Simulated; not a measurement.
Task: The thorium ion Th4+, [Rn]. Method: non-relativistic Kohn-Sham, r2SCAN, spin-polarised, spherical densities, point nucleus; meta-GGA in the generalised Kohn-Sham scheme; computed with a radial shooting solver on a logarithmic mesh with Libxc functionals. Every spin shell is full or empty, so the densities are truly spherical. Functionals are evaluated on that one density, not self-consistently. Rank these orbital-free kinetic functionals by their error against the exact value of the orbitals, and give that value: Thomas-Fermi, TF + vW, TF + vW/9, revAPBEK, Pearson, PG1, DePristo-Kress, Ernzerhof.

Result: Exact: 24356.9 hartree. From best to worst, with 100 (|E| - |E exact|)/|E exact| (equal figures are ties): DePristo-Kress -0.18, revAPBEK +0.20, Ernzerhof -0.45, TF + vW/9 -0.64, Pearson -0.78, Thomas-Fermi -4.43, PG1 +11.88, TF + vW +29.62.

The run behind this took 0.2 s of wall time on one thread (processor not recorded).
